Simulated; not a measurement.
Charge is removed step by step from the 4d level of the silver ion Ag3+, starting from [Kr] 4d8. All-electron calculation, scalar-relativistic Kohn-Sham, BLYP, spin-unpolarised, spherical densities, finite nucleus; Fermi nuclear charge, rms radius 4.5454 fm. Program: a radial shooting solver on a logarithmic mesh with Libxc functionals. At the starting occupation the eigenvalue is -43.615 eV. Estimate the energy to remove one whole electron from this level, the eigenvalue at the end, and how far E(n) bends from a straight line.

Answer. Delta-SCF 51.575 eV; final eigenvalue -59.753 eV; the deviation from the straight line is -2.017 eV at 0.5 electron removed, the largest on the grid computed. Slater's transition state (half an electron removed) gives 51.531 eV. Integrating minus the eigenvalue over the occupation (Janak's theorem) gives 51.582 eV. In this scalar-relativistic scheme the density is built from large components alone, so the theorem holds only approximately. The mean slope of the eigenvalue, de/dn, is 16.1 eV per electron. Ionisation energy of Ag3+ in the NIST Atomic Spectra Database: 49 eV (theoretical).

Beside tabulated values, note that spin-unpolarised runs miss the spin-polarisation part of the exchange energy of open shells.

Cost: 11 timed runs behind this took 0.15 s of wall time each, on one thread (processor not recorded).
